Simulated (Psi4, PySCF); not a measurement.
Here is a job for PySCF.
```python
from pyscf import gto, scf, dft

mol = gto.M(
    atom='''
Cl   -1.081069   -1.259579    0.051182
C     0.000502    0.000652    0.025198
Cl    1.631838   -0.306943   -0.027559
Cl   -0.550947    1.566291   -0.032517
''',
    basis='sto-3g',
    charge=1,
    spin=0,
    verbose=3,
)

mf = dft.RKS(mol)
mf.xc = 'r2scan'
mf.grids.atom_grid = (99, 590)
mf.grids.prune = None
mf.kernel()
```

Write the same job for Psi4.

Several could match; the one computed here: 
```
memory 2 GB

molecule mol {
1 1
  Cl   -1.081069   -1.259579    0.051182
  C     0.000502    0.000652    0.025198
  Cl    1.631838   -0.306943   -0.027559
  Cl   -0.550947    1.566291   -0.032517
}

set basis sto-3g
set reference rks
set scf_type pk
set puream true
set d_convergence 1e-8
set dft_radial_points 99
set dft_spherical_points 590

energy('r2scan')
print_variables()
```

Both were run: PySCF gave -1402.799442 Eh and Psi4 -1402.799129 Eh, 0.314 mEh apart.
